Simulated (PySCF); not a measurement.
Computed vibrations of [ThH2]2+

[ThH2]2+ (singlet). PySCF 2.14.0, RKS PBE0, Th Stuttgart RSC 1997 with ECP60, H def2-SVP; non-relativistic Hamiltonian with scalar-relativistic core potentials where named; density fitting; no spin-orbit coupling. Central differences of gradients.

```xyz
3

Th    0.0000    0.0000   -0.0098
H     1.5604    0.0000    1.1255
H    -1.5604    0.0000    1.1255
```

Run from Python with OMP_NUM_THREADS=2. Where DIIS fails, smearing, a level shift and second-order steps follow.
It took 18 s on 2 threads of Arm Neoverse V1, with other jobs on the host.

(1) What are the harmonic wavenumbers and infrared intensities?

(2) Is this a minimum?

Results:

(1) Modes are labelled in C2v; negative numbers are unstable modes, those under 60 cm⁻¹ near the noise; a finer grid moves soft modes by up to 10 cm⁻¹.
```tsv
cm⁻¹	km/mol	symmetry
489	51.1	a1
1787	149.0	b2
1809	42.2	a1
```

(2) Yes. Ideal gas at 298.15 K and 1 bar: S = 241.5 J/(mol K), Cp = 38.8 J/(mol K), H − H(0 K) = 10.5 kJ/mol (rigid rotor, harmonic modes, spin degeneracy alone).
